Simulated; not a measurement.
Reaction (formal exchange of groups at a B–C bond): `CBC#CCC` + `CC=S` → `CBC=S` + `CC#CCC`

Gas-phase electronic energies from the program, PBE0-D4/def2-TZVP geometries. CCSD(T)/CBS adds triple-zeta CCSD(T) − MP2 to the extrapolated MP2 energy (def2 sets, frozen cores). DFT in def2-TZVPP. One conformer a species, not always the lowest.

```json
{"level": "PBE-D4", "ΔE (kJ/mol)": "36.5", "difference from CCSD(T)/CBS": "-7.3"}
{"level": "r2SCAN-D4", "ΔE (kJ/mol)": "42.2", "difference from CCSD(T)/CBS": "-1.6"}
{"level": "PBE0-D4", "ΔE (kJ/mol)": "40.0", "difference from CCSD(T)/CBS": "-3.8"}
{"level": "ωB97M-V", "ΔE (kJ/mol)": "44.2", "difference from CCSD(T)/CBS": "0.4"}
{"level": "HF/def2-TZVPP", "ΔE (kJ/mol)": "62.5", "difference from CCSD(T)/CBS": "18.7"}
{"level": "MP2/def2-TZVPP", "ΔE (kJ/mol)": "42.5", "difference from CCSD(T)/CBS": "-1.3"}
{"level": "CCSD(T)/def2-TZVPP", "ΔE (kJ/mol)": "43.5", "difference from CCSD(T)/CBS": "-0.3"}
{"level": "HF/def2-QZVPP", "ΔE (kJ/mol)": "63.2", "difference from CCSD(T)/CBS": "19.4"}
{"level": "SCS-MP2/def2-QZVPP", "ΔE (kJ/mol)": "46.7", "difference from CCSD(T)/CBS": "2.9"}
{"level": "HF/CBS(def2)", "ΔE (kJ/mol)": "63.3", "difference from CCSD(T)/CBS": "19.5"}
{"level": "CCSD(T)/CBS", "ΔE (kJ/mol)": "43.8", "difference from CCSD(T)/CBS": "0"}
```

Largest T1 diagnostic among the species: 0.019.

In def2-TZVPP, CCSD(T) changes the Hartree–Fock value by −19.0 kJ/mol (the triples alone add −2.9 kJ/mol) and MP2 changes it by −19.9 kJ/mol. From PBE to PBE0 (25 % exact exchange), in def2-TZVPP and without D4, ΔE moves by +3.2 kJ/mol.

CCSD(T)/CBS has its own doubt, a few kJ/mol and more with outer-core shells, so smaller differences from it don't rank the levels.

Wall-clock times of runs on species here (7 to 15 atoms): PBE-D4/def2-TZVPP single point (4 runs), 1 to 17 s each; r2SCAN-D4/def2-TZVPP single point (4 runs), 1.9 to 20 s each; B97M-V/def2-TZVPP single point (3 runs), 3.5 to 8.5 s each; MP2/def2-QZVPP single point (4 runs), 7 to 90 s each; PBE0-D4/def2-TZVP relaxation (4 runs), 6 s to 1.7 min each; PBE0-D4/def2-TZVP vibrational analysis (3 runs), 28 s to 2.7 min each. They ran on 2 to 4 threads of various Arm Neoverse and Intel Xeon processors. The hosts were shared with other jobs. The program was a development build.
